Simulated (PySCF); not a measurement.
This PySCF input asks for the NMR shieldings of SMILES C=CCCCBr, C$_{5}$H$_{9}$Br; the geometry comes from GFN2-xTB.

```python
import basis_set_exchange as bse
import numpy as np
from pyscf import gto, dft
from pyscf.prop import nmr

atoms = """
C     2.624947   -0.414734   -0.266265
C     1.582462    0.230977    0.220020
C     0.266152    0.362375   -0.477916
C    -0.868648   -0.208907    0.376150
C    -2.216347   -0.136413   -0.315364
Br   -2.790139    1.713379   -0.594769
H     2.595225   -0.895646   -1.230692
H     3.555788   -0.483833    0.270129
H     1.637917    0.706725    1.190894
H     0.302389   -0.155493   -1.439214
H     0.067551    1.422064   -0.666625
H    -0.662791   -1.261260    0.592737
H    -0.913884    0.325476    1.328133
H    -2.997649   -0.603053    0.283336
H    -2.187389   -0.593668   -1.303776
"""
names = dict.fromkeys(["C", "Br", "H"], "pcSseg-1")
basis = {el: gto.basis.parse(bse.get_basis(n, elements=[el], fmt="nwchem")) for el, n in names.items()}
mol = gto.M(atom=atoms, basis=basis, charge=0, verbose=0)
mf = dft.RKS(mol, xc="PBE0")
mf.grids.level = 2
mf.grids.alignment = dft.numint.BLKSIZE   # the property module wants whole blocks of grid points
mf.conv_tol = 1e-9
mf.kernel()

calc = nmr.RKS(mf)   # GIAO
C = mf.mo_coeff
Co = C[:, mf.mo_occ > 0]
resp = mf.gen_response(singlet=True, hermi=2)
def vind(x):   # induced exchange potential for any number of trial vectors
    d = np.einsum("pi,xij,qj->xpq", C, 2 * x.reshape(-1, C.shape[1], Co.shape[1]), Co, optimize=True)
    return np.einsum("xpq,pi,qj->xij", resp(d - d.transpose(0, 2, 1)), C, Co, optimize=True).ravel()
mo1, _ = nmr.rhf.solve_mo1(calc, with_cphf=vind)
sigma = calc.kernel(mo1)
for i, s in enumerate(sigma):   # ppm
    print("%2d %-2s %9.2f" % (i, mol.atom_pure_symbol(i), np.trace(s) / 3))
```

**Question.** What are the results?

**Answer.** 
```
 0 C      65.47
 1 C      38.97
 2 C     147.27
 3 C     148.73
 4 C     139.14
 5 Br   2354.80
 6 H      26.27
 7 H      26.44
 8 H      25.60
 9 H      30.01
10 H      28.59
11 H      30.05
12 H      29.95
13 H      27.84
14 H      28.28
```

These numbers come from an equivalent density-fitted implementation of the same equations, which agrees with the script to about 0.01 ppm for H and up to a few tenths of a ppm for heavy atoms, so last digits may differ.

Relativistic effects, spin–orbit coupling among them, are left out; they matter for Br and for the light atoms bonded to it.

Size and cost of the density-fitted run: 171 basis functions, 23 s wall time on 1 thread of an Arm Neoverse V2, shared host; peak memory 0.86 GiB.
